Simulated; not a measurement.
Reaction (ligand exchange at the Si–O bond): `CCO[SiH3]` + `OCS` → `[SiH3]OCS` + ethanol

Program: an electronic-structure code. Geometries: PBE0-D4/def2-TZVP. ΔE: electronic, gas phase. CBS: MP2 limit from def2 TZ/QZ plus the TZ coupled-cluster correction, frozen cores. DFT in def2-TZVPP. B3LYP here is the variant with VWN-RPA as its local correlation; programs differ in this. HSE06 is defined as in plane-wave codes. Each species was taken in one conformer, which may not be the lowest.

`CCO[SiH3]`:

Z-matrix (Å, degrees):
```
C
C 1 1.508
H 1 1.092 2 110.5
H 1 1.093 2 110.4 3 120.1
H 1 1.092 2 110.5 3 -119.9
O 2 1.416 1 109.3 3 59.9
H 2 1.098 1 110.3 3 -60.9
H 2 1.099 1 110.3 3 -179.2
Si 6 1.642 2 122.3 1 -180.0
H 9 1.491 6 111.0 2 59.9
H 9 1.481 6 106.6 2 -180.0
H 9 1.491 6 111.0 2 -59.9
```

`OCS`:

```xyz
7

O     0.117    0.617   -1.073
C     0.268    0.106    0.228
S    -0.192   -1.626    0.282
H     0.334    1.555   -1.053
H     1.314    0.122    0.559
H    -0.333    0.662    0.954
H    -1.509   -1.436    0.104
```

`[SiH3]OCS`:

```xyz
10

Si    0.677   -1.010    1.124
O     0.127   -0.501   -0.345
C    -0.223    0.831   -0.598
S    -0.778    1.076   -2.291
H     0.910   -2.465    0.997
H    -0.332   -0.731    2.184
H     1.937   -0.305    1.487
H     0.640    1.499   -0.491
H    -1.006    1.168    0.089
H    -1.952    0.438   -2.156
```

`CCO`:

```xyz
9

C    -0.870    0.243   -0.134
C     0.634    0.096   -0.208
O     1.193   -0.438    0.975
H    -1.260    0.704   -1.045
H    -1.154    0.865    0.718
H    -1.356   -0.731   -0.023
H     1.105    1.073   -0.337
H     0.913   -0.513   -1.080
H     0.796   -1.299    1.133
```

| level | ΔE (kcal/mol) | difference from CCSD(T)/CBS |
| --- | --- | --- |
| PBE-D4 | -0.2 | -0.4 |
| BLYP-D4 | -0.2 | -0.4 |
| B3LYP-D4 | 0.0 | -0.2 |
| HSE06-D4 | -0.1 | -0.3 |
| BHLYP-D4 | 0.1 | -0.1 |
| ωB97M-V | 0.1 | -0.1 |
| B2PLYP | 0.0 | -0.2 |
| PBE-QIDH | 0.1 | -0.1 |
| PBE | -0.2 | -0.4 |
| revPBE | -0.2 | -0.4 |
| BLYP | -0.1 | -0.3 |
| r2SCANh | 0.0 | -0.2 |
| HF/def2-SVP | 0.3 | 0.1 |
| MP2/def2-SVP | -0.1 | -0.3 |
| CCSD/def2-TZVPP | 0.1 | -0.1 |
| HF/CBS(def2) | 0.5 | 0.3 |
| CCSD(T)/CBS | 0.2 | 0 |

Largest T1 diagnostic among the species: 0.012.

Leaving LDA and LC-ωPBE aside and taking each functional with its dispersion term where it has one, the values, not all of them listed here, spread over 0.5 kcal/mol, from PBE-D4 to B97M-V.

CCSD(T)/CBS has its own doubt, a few kJ/mol and more with outer-core shells, so smaller differences from it don't rank the levels.

Wall-clock times of runs on species here (7 to 12 atoms): BLYP-D4/def2-TZVPP single point (4 runs), 0.95 to 1.8 s each; LC-wPBE/def2-TZVPP single point (3 runs), 1.2 to 2.3 s each; PBE0-D4/def2-TZVPP single point (4 runs), 1.2 to 2.6 s each; B97M-V/def2-TZVPP single point (4 runs), 3.3 to 8.5 s each; PBE0-D4/def2-TZVP relaxation (4 runs), 11 to 17 s each; PBE0-D4/def2-TZVP vibrational analysis (4 runs), 35 s to 2 min each. They ran on 2 to 4 threads of various Arm Neoverse and Intel Xeon processors (where recorded). Some hosts were shared, and the program was a development build.
